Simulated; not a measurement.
Values are calculated unless marked as measured or tabulated.
Problem. Ionisation of neutral protactinium, [Rn] 5f2 6d1 7s2, to [Rn] 5f2 7s2 as the strength of local exchange is varied. Level of theory: Dirac Kohn-Sham, Slater X-alpha exchange (alpha = 2/3 is LDA exchange), no correlation, spin-unpolarised, spherical densities, point nucleus; open shells are shared between the two j in proportion to 2j + 1 (a radial shooting solver on a logarithmic mesh with Libxc functionals).

alpha  E(Pa) (hartree)  exchange (hartree)  IE (eV)  -e of the level emptied (eV)  <r> of it (bohr)
0.593      -27229.4053           -395.5339    4.042                 1.078 (6d5/2)             3.718
0.61       -27240.7468           -407.0470    4.152                 1.155 (6d5/2)             3.681
0.667      -27278.8096           -445.7188    4.538                 1.437 (6d5/2)             3.563
0.735      -27324.2888           -491.9934    5.025                 1.810 (6d5/2)             3.435
0.985      -27492.1531           -663.4292    7.045                 3.453 (6d5/2)             3.067
1.032      -27523.8274           -695.8888    7.462                 3.804 (6d5/2)             3.012
x          -27525.1761           -697.2717    7.480                 3.819 (6d5/2)             3.009

Which alpha was used in the last row?

Solution. alpha = 1.034. NIST Atomic Spectra Database: 5.9 +/- 0.12 eV (semi-empirical). The Delta-SCF value meets it near alpha = 0.84. Spin polarisation and multiplet splitting are left out, so open shells lie too high by an amount that depends on their filling. Sharing an open shell by 2j + 1 raises it above the true ground level by a part of the spin-orbit splitting, which enters the differences from NIST.

Beside tabulated values, note that spin-unpolarised runs miss the spin-polarisation part of the exchange energy of open shells.

Cost: 14 timed runs behind this took 0.27 to 0.38 s of wall time each (median 0.28 s), on one thread (processor not recorded).
